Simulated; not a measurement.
Input:

Input:
```yaml
crystal:
  periodic: [false, false, false]
  atoms:
    - {symbol: F, position_ang: [-1.21299123, -0.50470806, 0.01613613]}
    - {symbol: S, position_ang: [-0.00574452, 0.55322190, 0.00745691]}
    - {symbol: F, position_ang: [1.22320370, -0.47879753, -0.02939285]}
basis:
  gaussian:
    orbitals: def2-TZVPD
hamiltonian:
  xc: {name: B3LYP}
magnetization: {spin_polarized: true, initial_magnetization: 2}
```

### Question
What final total energy does it print?

### Answer
-597.85749 Eh (B3LYP/def2-TZVPD). The basis has 126 functions.

This state (charge 0, triplet) is run at the relaxed geometry of the species with charge 0 and multiplicity 1, and is a spin state other than that species' own.
